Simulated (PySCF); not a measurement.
PySCF job for C2H5Zn, SMILES C[CH2][Zn+], charge +1, PBE/def2-TZVPD. Coordinates come from a PBE0-D3(BJ)/def2-SVP optimisation. The multiplicity is an assumed one; other spin states were not compared. The isomer is the one that the SMILES or the coordinates give; other isomers of the formula were not compared.

```python
import numpy as np
from pyscf import gto, scf, dft, lo
from pyscf.data import radii
from pyscf.prop.polarizability import rks as pol

mol = gto.M(
    atom='''
    Zn   -0.07873322    0.90242214   -0.00000000
    C     0.67021515   -0.98236826   -0.00000000
    C    -0.39074237   -2.03956398    0.00000000
    H     1.29363632   -0.93538539    0.90649687
    H     1.29363633   -0.93538539   -0.90649686
    H    -1.02273888   -2.02982457   -0.89829957
    H    -1.02273888   -2.02982457    0.89829956
    H     0.14336497   -3.01065101    0.00000000
    ''',
    basis='def2-TZVPD',
    charge=1,
    spin=0,
    symmetry=True,
    max_memory=1600,
    verbose=4,
)
mf = dft.RKS(mol, xc='pbe').density_fit(auxbasis='def2-universal-jkfit')
mf.grids.level = 3
mf.conv_tol = 1e-10
mf.max_cycle = 100
mf.kernel()
mf.analyze()

# [left out here: the lines that compute and print the populations, bond orders and multipoles]
```

It prints:

```
PySCF version 2.14.0

[INPUT] verbose = 4
[INPUT] num. atoms = 8
[INPUT] num. electrons = 46
[INPUT] charge = 1
[INPUT] spin (= nelec alpha-beta = 2S) = 0
[INPUT] symmetry True subgroup None
[INPUT] Mole.unit = angstrom
[INPUT] Symbol           X                Y                Z      unit          X                Y                Z       unit  Magmom
[INPUT]  1 Zn    -0.078733220000   0.902422140000   0.000000000000 AA   -0.148784222705   1.705330693344   0.000000000000 Bohr   0.0
[INPUT]  2 C      0.670215150000  -0.982368260000   0.000000000000 AA    1.266523078034  -1.856406964866   0.000000000000 Bohr   0.0
[INPUT]  3 C     -0.390742370000  -2.039563980000   0.000000000000 AA   -0.738396064563  -3.854217335728   0.000000000000 Bohr   0.0
[INPUT]  4 H      1.293636320000  -0.935385390000   0.906496870000 AA    2.444618349590  -1.767622208019   1.713030817075 Bohr   0.0
[INPUT]  5 H      1.293636330000  -0.935385390000  -0.906496860000 AA    2.444618368487  -1.767622208019  -1.713030798178 Bohr   0.0
[INPUT]  6 H     -1.022738880000  -2.029824570000  -0.898299570000 AA   -1.932696380144  -3.835812518213  -1.697540165115 Bohr   0.0
[INPUT]  7 H     -1.022738880000  -2.029824570000   0.898299560000 AA   -1.932696380144  -3.835812518213   1.697540146217 Bohr   0.0
[INPUT]  8 H      0.143364970000  -3.010651010000   0.000000000000 AA    0.270920529156  -5.689305865545   0.000000000000 Bohr   0.0

nuclear repulsion = 142.762524842663
point group symmetry = Cs
symmetry origin: [-2.41241632e-09 -6.83517959e-09  0.00000000e+00]
symmetry axis x: [1.00000000e+00 1.61300881e-09 2.35005150e-09]
symmetry axis y: [ 1.61300881e-09 -1.00000000e+00 -1.54196119e-10]
symmetry axis z: [-2.35005150e-09 -1.54196091e-10  1.00000000e+00]
num. orbitals of irrep A' = 109
num. orbitals of irrep A" = 61
number of shells = 68
number of NR pGTOs = 257
number of NR cGTOs = 170
basis = def2-TZVPD
ecp = {}


[settings echo left out]
init E= -1857.77853003401
[...]
MO #114 (A" #40), energy= 1.99145718960475 occ= 0
MO #115 (A' #75), energy= 1.99882455285124 occ= 0
MO #116 (A' #76), energy= 2.0484482050425 occ= 0
MO #117 (A' #77), energy= 2.1153009868806 occ= 0
MO #118 (A' #78), energy= 2.12336847753118 occ= 0
MO #119 (A" #41), energy= 2.17617697577094 occ= 0
MO #120 (A' #79), energy= 2.21064139283189 occ= 0
MO #121 (A" #42), energy= 2.22196636514142 occ= 0
MO #122 (A' #80), energy= 2.23804550076732 occ= 0
MO #123 (A' #81), energy= 2.2730060717576 occ= 0
MO #124 (A" #43), energy= 2.30869298465774 occ= 0
MO #125 (A" #44), energy= 2.31841686097031 occ= 0
MO #126 (A" #45), energy= 2.39471828905299 occ= 0
MO #127 (A' #82), energy= 2.41249034583012 occ= 0
MO #128 (A' #83), energy= 2.4476851554359 occ= 0
MO #129 (A" #46), energy= 2.45108061323856 occ= 0
MO #130 (A' #84), energy= 2.5464757854165 occ= 0
MO #131 (A' #85), energy= 2.66718482344247 occ= 0
MO #132 (A' #86), energy= 2.75145845716504 occ= 0
MO #133 (A" #47), energy= 2.79555418631911 occ= 0
MO #134 (A" #48), energy= 2.85573036790068 occ= 0
MO #135 (A" #49), energy= 2.88199270728255 occ= 0
MO #136 (A' #87), energy= 2.88286991100954 occ= 0
MO #137 (A' #88), energy= 2.92039925264894 occ= 0
MO #138 (A' #89), energy= 2.97166795158317 occ= 0
MO #139 (A' #90), energy= 3.0333382691636 occ= 0
MO #140 (A' #91), energy= 3.14928877811194 occ= 0
MO #141 (A" #50), energy= 3.15371643370406 occ= 0
MO #142 (A" #51), energy= 3.16074476293801 occ= 0
MO #143 (A" #52), energy= 3.20976861910137 occ= 0
MO #144 (A' #92), energy= 3.3076562476496 occ= 0
MO #145 (A" #53), energy= 3.46446742620651 occ= 0
MO #146 (A' #93), energy= 3.50809990888911 occ= 0
MO #147 (A' #94), energy= 3.68019595538589 occ= 0
MO #148 (A' #95), energy= 3.74463307037052 occ= 0
MO #149 (A" #54), energy= 3.75366269249955 occ= 0
MO #150 (A' #96), energy= 3.80133270210602 occ= 0
MO #151 (A' #97), energy= 4.07053826109586 occ= 0
MO #152 (A" #55), energy= 4.08361353715122 occ= 0
MO #153 (A" #56), energy= 4.1661446539009 occ= 0
MO #154 (A' #98), energy= 4.19902708502886 occ= 0
MO #155 (A' #99), energy= 4.37103347413606 occ= 0
MO #156 (A' #100), energy= 4.43795383394001 occ= 0
MO #157 (A" #57), energy= 4.44519712035454 occ= 0
MO #158 (A" #58), energy= 4.53007186410167 occ= 0
MO #159 (A' #101), energy= 4.53358467339226 occ= 0
MO #160 (A' #102), energy= 4.61413578496924 occ= 0
MO #161 (A' #103), energy= 4.69397434824002 occ= 0
MO #162 (A' #104), energy= 6.12190065303774 occ= 0
MO #163 (A" #59), energy= 6.12196208246288 occ= 0
MO #164 (A" #60), energy= 6.12615311518425 occ= 0
MO #165 (A' #105), energy= 6.12729636076774 occ= 0
MO #166 (A" #61), energy= 6.14041914288813 occ= 0
MO #167 (A' #106), energy= 6.14568821971478 occ= 0
MO #168 (A' #107), energy= 6.21467645928518 occ= 0
MO #169 (A' #108), energy= 21.8428804725872 occ= 0
MO #170 (A' #109), energy= 21.9904789834703 occ= 0
 ** Mulliken pop on meta-lowdin orthogonal AOs  **
 ** Mulliken pop  **
pop of  0 Zn 1s           1.99998
pop of  0 Zn 2s           1.99971
pop of  0 Zn 3s           1.99926
pop of  0 Zn 4s           1.13223
pop of  0 Zn 5s           0.01705
pop of  0 Zn 6s           0.00103
pop of  0 Zn 2px          1.99996
pop of  0 Zn 2py          1.99996
pop of  0 Zn 2pz          1.99996
pop of  0 Zn 3px          1.99994
pop of  0 Zn 3py          1.99993
pop of  0 Zn 3pz          1.99995
pop of  0 Zn 4px          0.00137
pop of  0 Zn 4py          0.00495
pop of  0 Zn 4pz          0.00146
pop of  0 Zn 5px          0.00115
pop of  0 Zn 5py          0.00135
pop of  0 Zn 5pz          0.00131
pop of  0 Zn 6px          0.00013
pop of  0 Zn 6py          0.00014
pop of  0 Zn 6pz          0.00015
pop of  0 Zn 7px          0.00004
pop of  0 Zn 7py          0.00021
pop of  0 Zn 7pz          0.00001
pop of  0 Zn 3dxy         1.98742
pop of  0 Zn 3dyz         1.99693
pop of  0 Zn 3dz^2        1.99108
pop of  0 Zn 3dxz         1.99816
pop of  0 Zn 3dx2-y2      1.98535
pop of  0 Zn 4dxy         0.00043
pop of  0 Zn 4dyz         0.00042
pop of  0 Zn 4dz^2        0.00036
pop of  0 Zn 4dxz         0.00042
pop of  0 Zn 4dx2-y2      0.00043
pop of  0 Zn 5dxy         0.00128
pop of  0 Zn 5dyz         0.00135
pop of  0 Zn 5dz^2        0.00128
pop of  0 Zn 5dxz         0.00133
pop of  0 Zn 5dx2-y2      0.00125
pop of  0 Zn 6dxy         0.00023
pop of  0 Zn 6dyz         0.00030
pop of  0 Zn 6dz^2        0.00005
pop of  0 Zn 6dxz         0.00004
pop of  0 Zn 6dx2-y2      0.00022
pop of  0 Zn 4f-3         0.00001
pop of  0 Zn 4f-2         0.00000
pop of  0 Zn 4f-1         0.00000
pop of  0 Zn 4f+0         0.00000
pop of  0 Zn 4f+1         0.00000
pop of  0 Zn 4f+2         0.00000
pop of  0 Zn 4f+3         0.00001
pop of  1 C 1s            1.99986
pop of  1 C 2s            1.12409
pop of  1 C 3s            0.00153
pop of  1 C 4s            0.00116
pop of  1 C 5s            0.00086
pop of  1 C 6s            0.00069
pop of  1 C 2px           1.07964
pop of  1 C 2py           0.94259
pop of  1 C 2pz           1.17426
pop of  1 C 3px           0.00156
pop of  1 C 3py           0.00121
pop of  1 C 3pz           0.00133
pop of  1 C 4px           0.00033
pop of  1 C 4py           0.00056
pop of  1 C 4pz           0.00018
pop of  1 C 3dxy          0.00127
pop of  1 C 3dyz          0.00077
pop of  1 C 3dz^2         0.00124
pop of  1 C 3dxz          0.00116
pop of  1 C 3dx2-y2       0.00128
pop of  1 C 4dxy          0.00031
pop of  1 C 4dyz          0.00034
pop of  1 C 4dz^2         0.00027
pop of  1 C 4dxz          0.00070
pop of  1 C 4dx2-y2       0.00066
pop of  1 C 5dxy          0.00006
pop of  1 C 5dyz          0.00017
pop of  1 C 5dz^2         0.00021
pop of  1 C 5dxz          0.00037
pop of  1 C 5dx2-y2       0.00014
pop of  1 C 4f-3          0.00014
pop of  1 C 4f-2          0.00006
pop of  1 C 4f-1          0.00004
pop of  1 C 4f+0          0.00001
pop of  1 C 4f+1          0.00116
pop of  1 C 4f+2          0.00007
pop of  1 C 4f+3          0.00029
pop of  2 C 1s            1.99985
pop of  2 C 2s            1.03105
pop of  2 C 3s            0.00221
pop of  2 C 4s            0.00106
pop of  2 C 5s            0.00017
pop of  2 C 6s            0.00034
pop of  2 C 2px           1.08376
pop of  2 C 2py           1.04917
pop of  2 C 2pz           1.16214
pop of  2 C 3px           0.00208
pop of  2 C 3py           0.00118
pop of  2 C 3pz           0.00192
pop of  2 C 4px           0.00033
pop of  2 C 4py           0.00039
pop of  2 C 4pz           0.00009
pop of  2 C 3dxy          0.00128
pop of  2 C 3dyz          0.00014
pop of  2 C 3dz^2         0.00117
pop of  2 C 3dxz          0.00090
pop of  2 C 3dx2-y2       0.00024
pop of  2 C 4dxy          0.00027
pop of  2 C 4dyz          0.00018
pop of  2 C 4dz^2         0.00025
pop of  2 C 4dxz          0.00068
pop of  2 C 4dx2-y2       0.00038
pop of  2 C 5dxy          0.00026
pop of  2 C 5dyz          0.00001
pop of  2 C 5dz^2         0.00034
pop of  2 C 5dxz          0.00018
pop of  2 C 5dx2-y2       0.00051
pop of  2 C 4f-3          0.00007
pop of  2 C 4f-2          0.00002
pop of  2 C 4f-1          0.00005
pop of  2 C 4f+0          0.00001
pop of  2 C 4f+1          0.00133
pop of  2 C 4f+2          0.00005
pop of  2 C 4f+3          0.00060
pop of  3 H 1s            0.82814
pop of  3 H 2s            0.00324
pop of  3 H 3s            0.00306
pop of  3 H 2px           0.00067
pop of  3 H 2py           0.00029
pop of  3 H 2pz           0.00066
pop of  3 H 3px           0.00043
pop of  3 H 3py           0.00039
pop of  3 H 3pz           0.00042
pop of  4 H 1s            0.82814
pop of  4 H 2s            0.00324
pop of  4 H 3s            0.00306
pop of  4 H 2px           0.00067
pop of  4 H 2py           0.00029
pop of  4 H 2pz           0.00066
pop of  4 H 3px           0.00043
pop of  4 H 3py           0.00039
pop of  4 H 3pz           0.00042
pop of  5 H 1s            0.84084
pop of  5 H 2s            0.00371
pop of  5 H 3s            0.00272
pop of  5 H 2px           0.00053
pop of  5 H 2py           0.00016
pop of  5 H 2pz           0.00055
pop of  5 H 3px           0.00048
pop of  5 H 3py           0.00036
pop of  5 H 3pz           0.00029
pop of  6 H 1s            0.84084
pop of  6 H 2s            0.00371
pop of  6 H 3s            0.00272
pop of  6 H 2px           0.00053
pop of  6 H 2py           0.00016
pop of  6 H 2pz           0.00055
pop of  6 H 3px           0.00048
pop of  6 H 3py           0.00036
pop of  6 H 3pz           0.00029
pop of  7 H 1s            0.80155
pop of  7 H 2s            0.00421
pop of  7 H 3s            0.00287
pop of  7 H 2px           0.00016
pop of  7 H 2py           0.00084
pop of  7 H 2pz           0.00010
pop of  7 H 3px           0.00072
pop of  7 H 3py           0.00015
pop of  7 H 3pz           0.00063
 [note: PySCF takes these on meta-Lowdin orbitals]
 ** Mulliken atomic charges  **
charge of    0Zn =      0.87039
charge of    1C =     -0.34058
charge of    2C =     -0.34466
charge of    3H =      0.16270
charge of    4H =      0.16270
charge of    5H =      0.15034
charge of    6H =      0.15034
charge of    7H =      0.18877

WARN: System has nonzero charge 1; the dipole moment is origin-dependent.
Location of origin: [0. 0. 0.]

Dipole moment(X, Y, Z, Debye):  0.03970,  0.67713, -0.00000
Mulliken charges [ 0.4153  0.0473 -0.8828  0.3205  0.3205  0.2712  0.2712  0.2367] spin [0. 0. 0. 0. 0. 0. 0. 0.]
lowdin charges [ 1.0945 -0.3255 -0.1804  0.0565  0.0565  0.0896  0.0896  0.1193] spin [0. 0. 0. 0. 0. 0. 0. 0.]
meta_lowdin charges [ 0.8704 -0.3406 -0.3447  0.1627  0.1627  0.1503  0.1503  0.1888] spin [0. 0. 0. 0. 0. 0. 0. 0.]
IAO charges [ 0.9318 -0.4586 -0.4408  0.1922  0.1922  0.1813  0.1813  0.2206] spin [0. 0. 0. 0. 0. 0. 0. 0.]
bond order Zn1-C2: Mayer 0.452, Wiberg (Lowdin) 0.956
bond order Zn1-C3: Mayer 0.416, Wiberg (Lowdin) 0.242
bond order C2-C3: Mayer 0.956, Wiberg (Lowdin) 1.600
bond order Zn1-H4: Mayer 0.039, Wiberg (Lowdin) 0.141
bond order C2-H4: Mayer 0.874, Wiberg (Lowdin) 0.904
bond order C3-H4: Mayer 0.014, Wiberg (Lowdin) 0.172
bond order Zn1-H5: Mayer 0.039, Wiberg (Lowdin) 0.141
bond order C2-H5: Mayer 0.874, Wiberg (Lowdin) 0.904
bond order C3-H5: Mayer 0.014, Wiberg (Lowdin) 0.172
bond order H4-H5: Mayer 0.040, Wiberg (Lowdin) 0.113
bond order C2-H6: Mayer 0.009, Wiberg (Lowdin) 0.187
bond order C3-H6: Mayer 0.914, Wiberg (Lowdin) 0.859
bond order C2-H7: Mayer 0.009, Wiberg (Lowdin) 0.187
bond order C3-H7: Mayer 0.914, Wiberg (Lowdin) 0.859
bond order H6-H7: Mayer 0.046, Wiberg (Lowdin) 0.106
bond order C2-H8: Mayer 0.034, Wiberg (Lowdin) 0.197
bond order C3-H8: Mayer 0.901, Wiberg (Lowdin) 0.811
bond order H6-H8: Mayer 0.064, Wiberg (Lowdin) 0.103
bond order H7-H8: Mayer 0.064, Wiberg (Lowdin) 0.103
dipole / D [ 0.0397  0.6771 -0.    ] traceless quadrupole (Buckingham) / D A [[-4.3239 -1.7072  0.    ]
 [-1.7072  9.9786  0.    ]
 [ 0.      0.     -5.6546]]
ESP charges [ 0.8787 -0.8211  0.0471  0.2905  0.2905  0.0689  0.0689  0.1764]
Isotropic polarizability 53.431306207
Polarizability anisotropy 42.9468322062
```

The calculation finished and met its thresholds. The printed polarizability anisotropy (bohr³) uses only the diagonal of the tensor and leaves out the xy element, −4.34 bohr³. Mulliken and Löwdin charges and the bond orders are unreliable in a basis with diffuse functions: the Mayer value of 0.416 for Zn1-C3 does not mean a second Zn–C bond, nor the Wiberg value of 1.600 for C2-C3 a multiple bond.

Cost: around 60 core-seconds (rough).
